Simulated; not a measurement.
Reactions of ClH₂ISi, SMILES `Cl[SiH2]I`.

Gas-phase electronic energies from the program, PBE0-D4/def2-TZVP geometries. CCSD(T)/CBS adds triple-zeta CCSD(T) − MP2 to the extrapolated MP2 energy (def2 sets, frozen cores). This one scheme is used for every species. DFT in def2-TZVPP. Elements past krypton have def2 core potentials. For Ge, I, Se outer-core shells are correlated without core-valence functions, which leaves a few kJ/mol of doubt a bond. Scalar relativity is left out up to krypton. One conformer a species, not always the lowest.

```
                                                                 reaction  CCSD(T)/CBS(def2) (kcal/mol)
           `Cl[SiH2]I` + `CO[SiH2][Se]C` → `C[SiH](Cl)I` + `C[Se][SiH2]O`                             ?
                   `Cl[SiH2]I` + `N[SiH](O)O` → `O[SiH](O)N[SiH2]Cl` + HI                             ?
                            `Cl[SiH2]I` + `CCCNC` → `CNC[SiH2]Cl` + `CCI`                          23.1
  `Cl[SiH2]I` + `O[SiH](F)[S][GeH3]` → `O[SiH](F)S[SiH2]Cl` + `[GeH3][I]`                          -3.5
`Cl[SiH2]I` + `[AlH2][SiH2]C[SiH3]` → `[SiH3]C[SiH2]I` + `[AlH2][SiH2]Cl`                           0.3
            `Cl[SiH2]I` + `CCB(O)O[SiH3]` → `CC[SiH2]I` + `OB(Cl)O[SiH3]`                           2.5
       `Cl[SiH2]I` + `FC1(CCl)O[SiH2]1` → `ClC[SiH](Cl)I` + `FC1O[SiH2]1`                          -5.0
```

**Question.** Fill in the missing values. (Estimate.)

**Answer.** The program gave: `Cl[SiH2]I` + `CO[SiH2][Se]C` → `C[SiH](Cl)I` + `C[Se][SiH2]O`: -25.6 kcal/mol; `Cl[SiH2]I` + `N[SiH](O)O` → `O[SiH](O)N[SiH2]Cl` + HI: +2.8 kcal/mol.

Largest T1 diagnostic: 0.015, for `FC1O[SiH2]1`.

Wall times of runs on species here (2 to 16 atoms): PBE0-D4/def2-TZVPP single point (22 runs), 0.35 to 22 s each on 2 to 4 threads, plus one NVIDIA H100 GPU for 4 of the runs; PBE0-D4/def2-TZVP vibrational analysis (12 runs), 3.6 s to 2.9 min each on 2 to 4 threads. They ran on various AMD EPYC, Arm Neoverse and Intel Xeon processors (where recorded). Some hosts and some GPUs were shared, and the program was a development build.
